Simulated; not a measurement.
Species: Sg14+. Configuration: [Rn] 5f6. Calculated with a radial shooting solver on a logarithmic mesh with Libxc functionals: scalar-relativistic Kohn-Sham, PBE, spin-polarised, spherical densities, finite nucleus; open shells are filled with parallel spins first (spin-orbit coupling, left out, can overturn this in heavy ions); Fermi nuclear charge, rms radius 5.97 fm (estimated from 0.836 A^(1/3) + 0.57 fm).

X-ray form factor f0, the Fourier transform of the density (f0(0) = 92):

| sin(theta)/lambda (1/angstrom) | f0 (electrons) |
|---|---|
| 0.05 | 91.547 |
| 0.1 | 90.222 |
| 0.15 | 88.115 |
| 0.2 | 85.367 |
| 0.25 | 82.146 |
| 0.3 | 78.626 |
| 0.4 | 71.326 |
| 0.5 | 64.445 |
| 0.6 | 58.438 |
| 0.8 | 49.040 |
| 1 | 42.063 |
| 1.25 | 35.388 |
| 1.5 | 30.220 |
| 2 | 22.466 |

Time and hardware: the run behind this needed 0.33 s (wall time) on one thread (processor not recorded).
